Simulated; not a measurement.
Reactions of CH4SZn, SMILES `C[S][ZnH]`.

Gas-phase electronic energies from the program, PBE0-D4/def2-TZVP geometries. CBS: MP2 limit from def2 TZ/QZ plus the TZ coupled-cluster correction, frozen cores. This one scheme is used for every species. Elements past krypton have def2 core potentials. For Br, Ga, Sn outer-core shells are correlated without core-valence functions, which leaves a few kJ/mol of doubt a bond. Scalar relativity is left out up to krypton. Each species was taken in one conformer, which may not be the lowest.

```csv
reaction,MP2/CBS(def2) (kJ/mol),HF/CBS(def2) (kJ/mol)
`C[S][ZnH]` + `C#CCS` → `C[S][Zn][SH]` + `C#CC`,-170,-174
`C[S][ZnH]` + CH₄ → `[CH3][ZnH]` + CH₃SH,110,119
`C[S][ZnH]` + `[CH3][SnH]([F])[CH2]Cl` → `Cl[CH2][ZnH]` + `C[S][SnH]([CH3])[F]`,21,29
`C[S][ZnH]` + `F[C@H]1C[Si@@H]1Br` → `C[S][Zn][F]` + `Br[SiH]1CC1`,-196,-184
`C[S][ZnH]` + `C[SiH2]N` → `C[SiH2][NH][ZnH]` + CH₃SH,44,54
`C[S][ZnH]` + `C[CH](C)[GaH][CH](C)C` → `C[S][Zn][CH](C)C` + `C[CH](C)[GaH2]`,11,9
`C[S][ZnH]` + CH₃NH₂ → `C[NH][ZnH]` + CH₃SH,72,83
`C[S][ZnH]` + H–F → `[F][ZnH]` + CH₃SH,5,-17
```

Give the CCSD(T)/CBS values in the same order. (Best estimate.)

The calculation gave: -167, 108, 22, -184, 44, 13, 73, 0 kJ/mol.

Largest T1 diagnostic: 0.018, for `[F][ZnH]`.

Wall times of runs on species here: PBE0-D4/def2-TZVP vibrational analysis (18 runs), 1.2 s to 2.8 min each. They ran on 2 to 4 threads of various AMD EPYC, Arm Neoverse and Intel Xeon processors (where recorded), plus one NVIDIA H100 GPU for 2 of the runs. Some shared hosts and GPUs; development build.
